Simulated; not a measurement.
The numbers below are computed, except where a source is named.
Species: neutral manganese. Configuration: [Ar] 3d5 4s2 (the NIST ground configuration).

Code: a radial shooting solver on a logarithmic mesh with Libxc functionals. Model: scalar-relativistic Kohn-Sham, SCAN, spin-unpolarised, spherical densities, finite nucleus; meta-GGA in the generalised Kohn-Sham scheme; Fermi nuclear charge, rms radius 3.7057 fm.

Energy parts (hartree):
part                       energy
total                 -1158.59998
kinetic                1171.40439
electron-nucleus      -2765.34357
Hartree                 487.55823
exchange-correlation    -52.21903

Orbitals (lengths in bohr, moments of r in powers of bohr; r(max) is where P^2 peaks):
| orbital | occ. | eigenvalue (hartree) | r(max) | <r^2> |
|---|---|---|---|---|
| 1s | 2 | -237.1574 | 0.03988 | 0.004992 |
| 2s | 2 | -27.68523 | 0.2321 | 0.09180 |
| 2p | 6 | -23.39985 | 0.1884 | 0.07497 |
| 3s | 2 | -3.27738 | 0.7360 | 0.8343 |
| 3p | 6 | -2.07611 | 0.7527 | 0.9628 |
| 3d | 5 | -0.24805 | 0.7650 | 2.035 |
| 4s | 2 | -0.19654 | 2.497 | 11.02 |

The highest occupied level is 4s at -5.348 eV. The density falls to 0.001 e/bohr^3 at r = 4.55 bohr. The electron density at the nucleus is 1.325e+04 e/bohr^3 (large components only). For comparison, the ionisation energy in NIST's Atomic Spectra Database is 7.434 eV (measured). In exact Kohn-Sham theory the highest level is minus the ionisation energy, but local and semilocal functionals leave it too shallow, through self-interaction and a potential that decays too fast; potentials with the right tail come closer. Summed over all electrons, <r^2> = 40.31 bohr^2, which gives a Langevin (diamagnetic) susceptibility term of -31.9 x 10^-6 cm^3/mol.

Beside tabulated values, note that spin-unpolarised runs miss the spin-polarisation part of the exchange energy of open shells.

Empty levels of this run are not shown, since the potential may be unsettled where no density lies.

Cost: the run behind this took 0.17 s of wall time on one thread (processor not recorded).
